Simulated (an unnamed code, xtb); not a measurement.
# Ranking isomers of CH3F3Sn

3 gas-phase structures of CH3F3Sn, from a drawn sample of its isomers (lower ones may exist). Each was relaxed with GFN2-xTB:

A. `F[C](F)(F)[SnH3]`, a singlet
B. `[CH3][Sn]([F])([F])[F]`, a singlet
C. `F[CH2][SnH]([F])[F]`, a singlet

Question: Make a reasoned guess at their ranking by r2SCAN-D4/def2-SVP single-point energy.

Answer: Calculated order at r2SCAN-D4/def2-SVP: B (0.0), C (168.8), A (292.8) kJ/mol.

Energies above the lowest of each column, in kJ/mol; the last columns are at B3LYP-D3(BJ)/def2-SVP geometries:

```tsv
structure	GFN2-xTB	HF/STO-3G	r2SCAN-D4/def2-SVP	B3LYP-D3(BJ)/def2-SVP	CCSD(T)/def2-SVP + ΔMP2/def2-TZVPP
B	0.0	0.0	0.0	0.0	0.0
C	109.3	88.2	168.8	160.1	183.6
A	229.5	5.0	292.8	291.9	357.7
```

Every level run on B puts it lowest or level with the lowest. Some further structures that were screened fall inside this span and aren't listed. Flexible structures stand in one conformer each, not always the lowest. The ΔMP2 step shifts differences by up to 32.0 kJ/mol, which makes them less sure. Atoms past krypton carry core potentials in the def2 sets, without spin–orbit terms. ΔMP2 is the change of the MP2 energy from the smaller to the larger basis.

Programs: unnamed code, xtb 6.7.1.

Wall time of the runs with 8 atoms in the input: unnamed code (18 runs), 0.38 to 69 s each. They ran on 2 threads of Intel Xeon Platinum 8488C (Sapphire Rapids). Each time covers all that its run computed. The hosts were shared, so the times are rough. The unnamed code was a development build.
